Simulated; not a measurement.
Species: C₁₀H₇Cl, SMILES `Clc1cccc2cccc-2c1` (charge 0, multiplicity 1).

Question: Give a relaxed geometry from the program with PBE0-D3(BJ)/def2-SVP.

Answer: the end point of this relaxation (outside a Z-matrix the atoms follow the SMILES, hydrogens last).
Z-matrix (Å, degrees):
```
C
C 1 1.3883
H 2 1.0938 1 116.03
C 2 1.3973 3 115.49 1 -180.00
C 4 1.3974 2 129.02 3 180.00
H 5 1.0931 4 114.72 2 -180.00
C 5 1.3937 6 116.01 4 -180.00
H 7 1.0933 5 114.89 6 0.00
C 7 1.3960 8 115.77 5 180.00
C 9 1.3897 7 128.72 8 -180.00
H 9 1.0952 10 115.39 1 180.00
C 10 1.4033 9 126.25 11 0.00
H 12 1.0896 10 125.15 9 0.00
C 12 1.4036 13 126.48 10 -180.00
H 14 1.0913 12 125.00 13 0.00
C 14 1.4023 15 124.97 12 180.00
H 16 1.0895 14 126.58 15 0.00
Cl 4 1.7476 2 115.43 3 0.00
```
